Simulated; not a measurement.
Reactions of C₂H₁₀B₂Si, SMILES `CB[SiH2]BC`.

Computed with an electronic-structure code on PBE0-D4/def2-TZVP structures; ΔE is electronic, products minus reactants. CCSD(T)/CBS adds triple-zeta CCSD(T) − MP2 to the extrapolated MP2 energy (def2 sets, frozen cores). This one scheme is used for every species. DFT in def2-TZVPP. B3LYP here is the variant with VWN-RPA as its local correlation; programs differ in this. One conformer a species, not always the lowest.

```tsv
reaction	B3LYP-D4 (eV)	HF/CBS(def2) (eV)	CCSD/CBS(def2) (eV)	B2PLYP (eV)
`CB[SiH2]BC` + `BS` → `BSBC` + `CB[SiH3]`	-0.84	-0.99	-0.88	-0.89
`CB[SiH2]BC` + `FBS` → `CB[SiH2]S` + `CBBF`	0.37	0.19	0.32	0.37
`CB[SiH2]BC` + `CCN` → `CBCC` + `CB[SiH2]N`	-1.29	-1.44	-1.34	-1.33
`CB[SiH2]BC` + `C=C=C(O)F` → `C=C=C(F)BC` + `CB[SiH2]O`	-2.02	-2.21	-2.09	-2.08
`CB[SiH2]BC` + `N[SiH2]S` → `CB[SiH2]N` + `CB[SiH2]S`	0.19	0.12	0.17	0.19
`CB[SiH2]BC` + `O=CO` → `CBOC=O` + `CB[SiH3]`	-1.30	-1.56	-1.33	-1.36
`CB[SiH2]BC` + BH₃ → `BBC` + `CB[SiH3]`	-0.14	-0.18	-0.11	-0.14
`CB[SiH2]BC` + `CCOCN` → `CBOCN` + `CB[SiH2]CC`	-2.12	-2.16	-2.16	-2.15
```

(1) Give the CCSD(T)/CBS values in the same order. (Estimate.)

Largest T1 diagnostic: 0.016, for `O=CO`.

Results:

(1) The program gave: -0.87, 0.36, -1.31, -2.06, 0.19, -1.30, -0.08, -2.15 eV.

Wall times of runs on species here (4 to 16 atoms): PBE0-D4/def2-TZVPP single point (21 runs), 0.45 to 4.1 s each on 2 to 4 threads; PBE0-D4/def2-TZVP vibrational analysis (16 runs), 3.5 s to 3.1 min each on 2 threads. They ran on various AMD EPYC, Arm Neoverse and Intel Xeon processors (where recorded). Some hosts were shared with other jobs. The program was a development build.
